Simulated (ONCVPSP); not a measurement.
einsteinium: one change to an ONCV potential, before and after

ONCVPSP 4.0.1 input, shortened (lines: element, Z, core and valence counts, functional; n l f; lmax; l rc ep ncon nbas qcut; lloc lpopt rc5 dvloc0; l nproj debl; icmod fcfact rcfact), PBE, scalar-relativistic:

```
  Es 99.00   13    4        4      upf
    1    0    2.00
    2    0    2.00
    2    1    6.00
    3    0    2.00
    3    1    6.00
    3    2   10.00
    4    0    2.00
    4    1    6.00
    4    2   10.00
    4    3   14.00
    5    0    2.00
    5    1    6.00
    5    2   10.00
    5    3   11.00
    6    0    2.00
    6    1    6.00
    7    0    2.00
    3
    0    2.40    0.00    5    9    3.80
    1    2.25    0.00    5    9    5.10
    2    2.50    0.11    5    8    4.20
    3    1.20    0.00    4    9   12.10
    4    4    0.80    6.00
    0    2    2.00
    1    1    2.60
    2    2    3.00
    3    1    0.90
    0    0.00    0.00
```

In the d channel the program set the typed energies aside and used 0.050, 3.050 Ha.

All-electron outer shells of the reference configuration (PBE, scalar-relativistic, ld1.x):

```csv
shell,level (eV),outermost node (bohr),outermost maximum (bohr)
6s,-58.16,0.67,1.17
6p,-24.53,0.77,1.43
5f,-4.53,0.38,0.84
7s,-4.01,1.53,3.25
```

Change: reference 5f11 6s2 6p6 7s1 7p1; wave 6p: rc 2.25 bohr, ncon 5, nbas 9, qcut 5.1 1/bohr, 1 projector becomes 6p+7p: rc 2.25 bohr, ncon 5, nbas 9, qcut 5.1 1/bohr, 2 projectors.

Cutoffs: the cutoffs (Ha) at which the residual kinetic energy of the hardest occupied pseudo-wave falls to 1 and 0.1 mHa per electron; they do not see the model core or the augmentation charge, which bear on the density cutoff. Errors are all-electron minus pseudo energies relative to the spin-unpolarised reference configuration.

Question: What does the change do?

Answer: The potential gets neither clearly harder nor softer (65 Ha and 75 Ha → 65 Ha and 75 Ha); both files keep a bound ghost (p, s); the range in which the p phases agree widens (upper end 0.8 → at the end of the scan).

```tsv
quantity	base	changed
cutoff, loose	65 Ha	65 Ha
cutoff, tight	75 Ha	75 Ha
loose cutoff by channel	s 6.2 Ha, p 10 Ha, f 65 Ha	s 6.5 Ha, p 10 Ha, f 65 Ha
bound ghosts	s, p	s, p
GHOST(+) flags under 300 eV	d at 75.0 eV	d at 75.1 eV
largest error over its own tests, meV	-182	-30
s: phases at 2.44 bohr within 0.05 rad from the reference energy up to (Ha; the scan ends near 5)	3.2	3.1
p: phases at 2.29 bohr within 0.05 rad from the reference energy up to (Ha; the scan ends near 5)	0.8	to the end of the scan
d: phases at 2.53 bohr within 0.05 rad from the reference energy up to (Ha; the scan ends near 5)	2.7	2.7
f: phases at 1.22 bohr within 0.05 rad from the reference energy up to (Ha; the scan ends near 5)	to the end of the scan	to the end of the scan
```

 A true bound ghost makes a file unfit for plane-wave use even where its test errors are small: the radial tests pick states by their node count and pass the ghost by.

Cost: of two timed runs behind this, the shorter needed 6.4 s of wall time and the longer 8.1 s, on one thread (processor not recorded).
